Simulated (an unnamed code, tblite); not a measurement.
Removing an electron: MoO2(CH2SiH3)2 (C2H10MoO2Si2). Charge 0, multiplicity 1. Geometry: PBE-D4/def2-SVP. The unnamed code, gas phase; energy differences of separate SCF runs; the oxidised species was run as a doublet alone.

```xyz
17

Mo   -0.4018    0.0172   -0.2857
O    -0.2577    0.2891   -1.9558
O    -2.0347   -0.1531    0.1472
C     0.3906    1.6709    0.7310
Si   -0.4505    3.3525    0.4621
H     0.3440    1.4134    1.8150
H     1.4584    1.7447    0.4198
H    -0.4103    3.7150   -0.9955
H    -1.8766    3.2858    0.9287
H     0.2669    4.4212    1.2472
C     0.6069   -1.7588    0.1896
Si    0.1515   -3.3122   -0.8039
H     1.6900   -1.5407    0.0362
H     0.4236   -1.9467    1.2725
H    -1.3245   -3.5747   -0.6998
H     0.5303   -3.1153   -2.2438
H     0.8939   -4.5085   -0.2647
```

In the def2 sets Mo takes a core potential; there is no spin–orbit coupling. The xTB rows come from tblite.

Problem. Estimate orbital energies and vertical ionisation energies at: GFN1-xTB; GFN2-xTB; PBE-D4/def2-TZVP; PBE0-D4/def2-TZVP.

Solution. 
| level | −HOMO (eV) | vertical IE (eV) | −LUMO (eV) | HOMO–LUMO gap (eV) |
| --- | --- | --- | --- | --- |
| GFN1-xTB | 12.01 | 14.26 | 8.53 | 3.48 |
| GFN2-xTB | 10.84 | 13.19 | 7.81 | 3.03 |
| PBE-D4/def2-TZVP | 7.19 | 9.55 | 3.61 | 3.59 |
| PBE0-D4/def2-TZVP | 8.49 | 10.09 | 2.85 | 5.64 |

Relaxing the oxidised species (PBE-D4/def2-SVP) changes its energy by -0.18 eV at PBE-D4/def2-TZVP, so the adiabatic ionisation energy to this nearest minimum is 9.37 eV. At PBE0-D4/def2-TZVP it is 9.87 eV.  Run but left out: B2PLYP/def2-TZVP (charge +1 doublet: ⟨S²⟩ 0.98, where a pure state has 0.75).  Raw xTB energy differences between charge states are shifted by several eV; the methods need an empirical correction for them.

Wall times with 17 atoms in the input: PBE-D4/def2-TZVP single point in the unnamed code (3 runs), 6 to 12 s each on 4 threads; PBE0-D4/def2-TZVP single point in the unnamed code (2 runs), 9 to 37 s each on 4 threads. They ran on Arm Neoverse V2. The times give a sense of scale, and aren't a controlled comparison. The hosts were shared with other jobs. The unnamed code was a development build.
